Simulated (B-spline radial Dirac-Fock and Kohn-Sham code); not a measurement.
## The M5-N45N45 Auger spectrum of No¹⁴⁺

System: No¹⁴⁺ in the configuration 1s2 2s2 2p6 3s2 3p6 3d10 4s2 4p6 4d10 4f14 5s2 5p6 5d10 5f7 6s2 6p1.

The run's input, task.json:

```json
{"items": [{
  "Z": 102,
  "q": 14,
  "cfg": [[1, 0, 2], [2, 0, 2], [2, 1, 6], [3, 0, 2], [3, 1, 6], [3, 2, 10], [4, 0, 2], [4, 1, 6], [4, 2, 10], [4, 3, 14], [5, 0, 2], [5, 1, 6], [5, 2, 10], [5, 3, 7], [6, 0, 2], [6, 1, 1]],
  "A": 259,
  "rrms": 5.8989,
  "do": ["binding", "quiet", "double"]
}]}
```

Run with: `python xray_run.py task.json out`

Model: relaxed Dirac-Fock hole states (ΔSCF) with Breit and QED corrections and a finite nucleus. Program: a radial B-spline solver. The two-hole levels come from diagonalising the Coulomb interaction among the jj configurations; intensities are independent-particle Coulomb rates. Kinetic energies are from the vacuum level. The model has no electron correlation. Open outer shells are spectators and are not coupled to the holes.

| kinetic energy (eV) | J | leading jj holes (weight) | leading LS term (weight) | intensity (%) |
| --- | --- | --- | --- | --- |
| 2096.3 | 0 | N4N4 (1.00) | ³P0 (0.54) | 0.2 |
| 2110.1 | 2 | N4N4 (1.00) | ³F2 (0.63) | 0.5 |
| 2178.8 | 4 | N4N5 (1.00) | ¹G4 (0.84) | 21.4 |
| 2179.6 | 1 | N4N5 (1.00) | ³P1 (1.00) | 6.4 |
| 2182.0 | 2 | N4N5 (1.00) | ³P2 (0.51) | 10.0 |
| 2187.5 | 3 | N4N5 (1.00) | ³F3 (1.00) | 10.4 |
| 2243.9 | 0 | N5N5 (1.00) | ¹S0 (0.54) | 5.6 |
| 2255.6 | 2 | N5N5 (1.00) | ¹D2 (0.48) | 18.9 |
| 2260.4 | 4 | N5N5 (1.00) | ³F4 (0.84) | 26.7 |

The strongest line, by its leading LS label ³F4, lies at 2260.4 eV. The mean weight of the leading component is 1.00 in jj and 0.71 in LS coupling, so jj labels describe these levels better.

Values without a named source are computed, but for edge energies of neutral atoms, which are taken from tables.
